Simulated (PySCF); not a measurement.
# Polarisability and C₆ of Rn (radon, neutral)

[Rn], closed-shell 1S. All numbers are calculated (PySCF 2.14, scalar relativity by spin-free X2C-1e, in aug-cc-pwCVTZ-DK3 (11s10p8d5f1g, 125 functions)). Coupled (time-dependent) response in atomic units; α is the mean over directions.

```json
{"method": "UHF", "mean α (bohr³)": "32.59", "C₆ (like pair)": "399.4", "S(−4)": "169.0"}
```

S(−4) is the Cauchy moment in α(ω) = α(0) + S(−4) ω² + …

Reference α: 35 ± 2 bohr³ (recommended; Schwerdtfeger and Nagle, table of static dipole polarizabilities (2023 update)). Published C₆: 408.0 (Gould and Bucko (2016)).

α(iu) at UHF:

| u (hartree) | α(iu) (bohr³) |
| --- | --- |
| 0 | 32.59 |
| 0.0500 | 32.18 |
| 0.100 | 31.01 |
| 0.200 | 27.24 |
| 0.300 | 22.93 |
| 0.500 | 15.82 |
| 0.750 | 10.40 |
| 1.00 | 7.347 |
| 1.50 | 4.332 |
| 2.00 | 2.941 |
| 3.00 | 1.673 |
| 5.00 | 0.7758 |

A single London oscillator, α(iu) = α/(1 + u²/ω²), gives C₆ = (3/4) ω α². Matching the computed C₆ needs ω = 4 × 399.4 / (3 × 32.59²) = 0.501 hartree.

Spin-orbit coupling, which splits the p, d and f shells strongly at this Z, is absent.
